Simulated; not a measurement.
Reactions of C₂H₈OSi₂ (`O[SiH2]C=C[SiH3]`).

Program: an electronic-structure code. Geometries: PBE0-D4/def2-TZVP. ΔE: electronic, gas phase. CBS: MP2 limit from def2 TZ/QZ plus the TZ coupled-cluster correction, frozen cores. This one scheme is used for every species. Double bonds are as drawn, so ΔE can hold a change between cis and trans. DFT in def2-TZVPP. def2 core potentials past Kr. For I outer-core shells are correlated without core-valence functions, which leaves a few kJ/mol of doubt a bond. Each species was taken in one conformer, which may not be the lowest.

```csv
reaction,PBE0-D4 (kJ/mol),HF/CBS(def2) (kJ/mol),CCSD(T)/CBS(def2) (kJ/mol)
`O[SiH2]/C=C/[SiH3]` → `C=C[SiH2]O[SiH3]`,-97,-130,-107
`O[SiH2]/C=C/[SiH3]` + H₂ → `[SiH3]/C=C/[SiH3]` + H₂O,65,66,70
`O[SiH2]/C=C/[SiH3]` + `[NH2][AlH2]` → `[AlH2][NH][SiH3]` + `C=C[SiH2]O`,-47,-64,-53
`O[SiH2]/C=C/[SiH3]` + HI → `[SiH3]/C=C/I` + `O[SiH3]`,45,48,40
`O[SiH2]/C=C/[SiH3]` + CH₄ → `C[SiH2]/C=C/[SiH3]` + H₂O,90,113,94
`O[SiH2]/C=C/[SiH3]` + `N[SiH2]S` → `[SiH3]N[SiH2]S` + `C=C[SiH2]O`,-53,-67,-59
`O[SiH2]/C=C/[SiH3]` → `COC1[SiH2][SiH2]1`,238,319,276
`O[SiH2]/C=C/[SiH3]` → `C=CO[SiH2][SiH3]`,59,71,76
`O[SiH2]/C=C/[SiH3]` → `C=C[SiH3]` + `O[SiH]`,197,178,188
`O[SiH2]/C=C/[SiH3]` → `C=C[SiH2][SiH2]O`,4,18,12
```

Largest T1 diagnostic: 0.016, for `O[SiH]`.

Wall-clock times of runs on species here (2 to 15 atoms): PBE0-D4/def2-TZVPP single point (20 runs), 0.05 to 5.5 s each on 2 to 4 threads; PBE0-D4/def2-TZVP vibrational analysis (17 runs), 0.15 s to 4 min each on 2 to 4 threads, plus one NVIDIA H100 GPU for one of the runs. They ran on various AMD EPYC, Arm Neoverse and Intel Xeon processors (where recorded). Some hosts and some GPUs were shared, and the program was a development build.
